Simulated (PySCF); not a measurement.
Job file and geometry (Å, from PBE0-D3(BJ)/def2-SVP) of an NMR shielding run on [Cu(NCMe)2]+ (SMILES CC#[N]->[Cu+]<-[N]#CC), GIAO B3LYP/pcSseg-1 Cu:pcSseg-2 NMR shielding, non-relativistic, gas phase (PySCF 2.14.0, density-fitted response routines); density fitting, a coarse starting grid and PySCF grid level 2 are the driver's defaults:

```
$ OMP_NUM_THREADS=1 python probes_run.py task.json out

{"job": {"kind": "nmr", "xc": "B3LYP", "basis": {"default": "pcSseg-1", "Cu": "pcSseg-2"}, "pop": false}, "charge": 1, "multiplicity": 1}
Cu     0.010248    -0.000689     0.001801
N      0.014299    -0.006430     1.864934
C      0.013804    -0.008825     3.019011
C      0.012525    -0.011869     4.461661
H     -1.023098    -0.055359     4.830531
H      0.491999     0.905429     4.834504
H      0.565837    -0.888183     4.830791
N      0.004526     0.000087    -1.861603
C     -0.003068     0.001292    -3.015608
C     -0.012192     0.002805    -4.458229
H     -0.632849    -0.828073    -4.825415
H      1.014424    -0.116315    -4.835322
H     -0.425824     0.954019    -4.824866
```

Q: Write the output of this run.

A: 
```
coarse grid: 53232 points
cycle   1  E = -1902.8560340889  dE =  3.494e+00  |g| = 6.005e+00  |ddm| = 3.612e+00
cycle   2  E = -1891.1367844424  dE =  1.172e+01  |g| = 1.246e+01  |ddm| = 8.328e+00
cycle   3  E = -1905.1347298451  dE = -1.400e+01  |g| = 3.223e+00  |ddm| = 7.704e+00
cycle   4  E = -1905.3950073421  dE = -2.603e-01  |g| = 1.543e+00  |ddm| = 1.327e+00
cycle   5  E = -1905.8496069384  dE = -4.546e-01  |g| = 7.688e-01  |ddm| = 1.215e+00
cycle   6  E = -1905.9578301327  dE = -1.082e-01  |g| = 2.771e-01  |ddm| = 4.478e-01
cycle   7  E = -1905.9689052917  dE = -1.108e-02  |g| = 9.029e-02  |ddm| = 1.371e-01
cycle   8  E = -1905.9699493743  dE = -1.044e-03  |g| = 5.573e-03  |ddm| = 5.471e-02
cycle   9  E = -1905.9699571657  dE = -7.791e-06  |g| = 1.180e-03  |ddm| = 5.380e-03
final grid: 112088 points
cycle  10  E = -1905.9699704868  dE =  1.428e-06  |g| = 4.191e-03  |ddm| = 2.052e-03
cycle  11  E = -1905.9699527695  dE =  1.772e-05  |g| = 1.501e-02  |ddm| = 5.786e-03
cycle  12  E = -1905.9699721048  dE = -1.934e-05  |g| = 5.104e-04  |ddm| = 4.278e-03
cycle  13  E = -1905.9699721586  dE = -5.384e-08  |g| = 1.697e-04  |ddm| = 3.104e-04
cycle  14  E = -1905.9699721631  dE = -4.478e-09  |g| = 2.449e-05  |ddm| = 7.807e-05
cycle  15  E = -1905.9699721632  dE = -9.686e-11  |g| = 5.214e-06  |ddm| = 1.534e-05
converged SCF energy = -1905.9699721632

GIAO shielding tensors (ppm)
atom      isotropic    diamagn.    paramagn.     s11        s22        s33       span
  0 Cu    1115.459    2407.494   -1292.034    476.308    476.321   2393.750   1917.442
  1 N       51.195     334.206    -283.010    -85.338    -85.273    324.197    409.535
  2 C       52.306     271.577    -219.271    -67.268    -67.245    291.431    358.699
  3 C      178.688     249.474     -70.785    168.832    168.834    198.399     29.568
  4 H       28.813      25.429       3.384     24.009     26.659     35.770     11.761
  5 H       28.814      25.377       3.437     24.008     26.654     35.779     11.771
  6 H       28.814      25.366       3.448     24.009     26.653     35.779     11.771
  7 N       51.200     334.207    -283.007    -85.311    -85.289    324.198    409.509
  8 C       52.313     271.571    -219.258    -67.248    -67.242    291.430    358.678
  9 C      178.693     249.470     -70.777    168.838    168.840    198.402     29.564
 10 H       28.814      25.410       3.403     24.009     26.657     35.775     11.766
 11 H       28.814      25.357       3.457     24.008     26.653     35.780     11.771
 12 H       28.815      25.411       3.403     24.010     26.658     35.776     11.766
```

Q: Turn these shieldings into chemical shifts. δ = σ(ref) − σ, references computed at the same level: NH3 for $^{15}$N (σ = 263.54 ppm); $^{13}$C (σ = 179.24 ppm), $^{1}$H (σ = 31.38 ppm) vs TMS.

A: Averaging equivalent atoms: N 1/7: 212.3; C 2/8: 126.9; C 3/9: 0.5; H 4/5/6/10/11/12: 2.57 ppm. No reference was computed at this level for Cu. Experimental scales use liquid or dissolved standards, which lie at an offset from isolated NH3 (liquid NH3: subtract about 20 ppm). Unscaled 15N shifts of sp2 nitrogen come out 20 to 40 ppm too high even then.

Size and cost of the density-fitted run: 205 basis functions, 23 s wall time on 1 thread of an Intel Xeon 6975P-C, shared host; peak memory 1.1 GiB.
